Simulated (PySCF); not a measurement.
C$_{4}$H$_{5}$ (SMILES [CH]1C=CC1), doublet (typed; the unrestricted solution is spin-contaminated), geometry from GFN2-xTB.

Here is a job for PySCF.
```python
from pyscf import gto, scf, cc

mol = gto.M(
    atom='''
C    -0.00321860   -0.72310986    0.74098122
C    -0.14926074    0.65486258    0.76135888
C     0.14871370   -0.77776372   -0.63542029
C     0.00323715    0.72727827   -0.74525266
H    -0.00656200   -1.47425761    1.51069329
H    -0.30703081    1.39951873    1.51456422
H     0.30636277   -1.54960601   -1.36076760
H     0.88393419    1.26012121   -1.10389175
H    -0.87353323    1.07662001   -1.29060109
''',
    basis='6-31g',
    spin=1,
    verbose=3,
)

mf = scf.UHF(mol)
mf.kernel()

mycc = cc.CCSD(mf, frozen=5)
mycc.kernel()
print('E(CCSD) = %.10f' % mycc.e_tot)
```

Question: What does this run give for the nuclear repulsion energy, SCF-reference <S^2>, MP2 correlation energy, SCF-reference Mulliken (on the basis functions themselves) charges in atom order, SCF-reference HOMO energy?

Answer: 
The nuclear repulsion energy is 107.0032 Eh. The SCF-reference <S^2> is 0.985, the MP2 correlation energy is -0.2753 Eh and the SCF-reference Mulliken (on the basis functions themselves) charges in atom order comes out as C1 -0.15, C2 -0.22, C3 -0.22, C4 -0.36, H5 0.21, H6 0.20, H7 0.20, H8 0.17, H9 0.17. The SCF-reference HOMO energy comes out as -8.81 eV.

With `frozen=5`, the four carbon 1s orbitals and also the lowest valence orbital of each spin are left out of the correlation, so the MP2 value isn't the usual frozen-core one. These values belong to the state on which the SCF converged, which isn't shown to be the lowest.
